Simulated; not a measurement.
Reactions of H7OPSi2 (`OP[SiH2][SiH3]`).

Program: an electronic-structure code. Geometries: PBE0-D4/def2-TZVP. ΔE: electronic, gas phase. CBS: MP2 limit from def2 TZ/QZ plus the TZ coupled-cluster correction, frozen cores. Functionals use def2-TZVPP. B3LYP here is the variant with VWN-RPA as its local correlation; programs differ in this. Elements past krypton have def2 core potentials. For Ga, In, Sc, Se outer-core shells are correlated without core-valence functions, which leaves a few kJ/mol of doubt a bond. Scalar relativity is left out up to krypton. Each species was taken in one conformer, which may not be the lowest. Close contacts that the SMILES don't draw, and that count in the energies: Ga···O 2.19 Å in `OP[SiH2][GaH2]`.

```tsv
reaction	CCSD/CBS(def2) (kJ/mol)	B3LYP-D4 (kJ/mol)
`OP[SiH2][SiH3]` + `[SiH3][GaH2]` → `OP[SiH2][GaH2]` + `[SiH3][SiH3]`	-34	-33
`OP[SiH2][SiH3]` + `NCS[SiH3]` → `NC([SiH3])S[SiH3]` + `OP[SiH3]`	8	4
`OP[SiH2][SiH3]` + `O[SiH]1C[Se]1` → `[SiH3][SiH]1C[Se]1` + `O[SiH2]PO`	0	1
`OP[SiH2][SiH3]` + `[OH][Sc]([F])[Cl]` → `[F][Sc]([Cl])[O][SiH3]` + `OP[SiH3]`	-108	-101
`OP[SiH2][SiH3]` + `OC(O)O` → `OC(O)O[SiH3]` + `OP[SiH3]`	-82	-79
`OP[SiH2][SiH3]` + `N[SiH2][InH2]` → `O[PH][InH2]` + `N[SiH2][SiH2][SiH3]`	-5	-8
`OP[SiH2][SiH3]` + `OCF` → `FCO[SiH3]` + `OP[SiH3]`	-78	-74
```

(1) Give the CCSD(T)/CBS values in the same order. (Estimate.)

Largest T1 diagnostic: 0.016, for `[OH][Sc]([F])[Cl]`.

Answers

(1) The program gave: -38, 6, -1, -104, -79, -6, -74 kJ/mol.

Wall times of runs on species here (5 to 14 atoms): PBE0-D4/def2-TZVPP single point (19 runs), 0.9 to 5.5 s each on 2 to 4 threads, plus one NVIDIA H100 GPU for one of the runs; PBE0-D4/def2-TZVP vibrational analysis (14 runs), 20 s to 2.2 min each on 2 to 4 threads, plus one NVIDIA H100 GPU for 2 of the runs. They ran on various AMD EPYC, Arm Neoverse and Intel Xeon processors (where recorded). Some hosts and some GPUs were shared, so the times are rough. The program was a development build.
